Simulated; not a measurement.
`CN([SiH3])[SiH3]` + `CCB(O)S` → `CCB(S)O[SiH3]` + `CN[SiH3]`  (ligand exchange at the Si–N bond)

Computed with an electronic-structure code on PBE0-D4/def2-TZVP structures; ΔE is electronic, products minus reactants. CCSD(T)/CBS adds triple-zeta CCSD(T) − MP2 to the extrapolated MP2 energy (def2 sets, frozen cores). Each species was taken in one conformer, which may not be the lowest.

```csv
level,ΔE (eV)
MP2/def2-QZVPP,-0.31
SCS-MP2/def2-QZVPP,-0.35
```

(1) What does CCSD(T)/CBS give? (Best estimate.)

Largest T1 diagnostic among the species: 0.012.

## Answers

(1) Computed: -0.32 eV. The listed levels differ from it by 0.01, -0.03 eV.

In def2-TZVPP, CCSD(T) changes the Hartree–Fock value by +0.18 eV (the triples alone add +0.03 eV) and MP2 changes it by +0.19 eV.

CCSD(T)/CBS has its own doubt, a few kJ/mol and more with outer-core shells, so smaller differences from it don't rank the levels.

Wall-clock times of runs on species here: PBE0-D4/def2-TZVP vibrational analysis (3 runs), 2.6 to 3 min each. They ran on 2 to 4 threads of Arm Neoverse V1 or Intel Xeon Platinum 8488C (where recorded). Some shared hosts; development build.
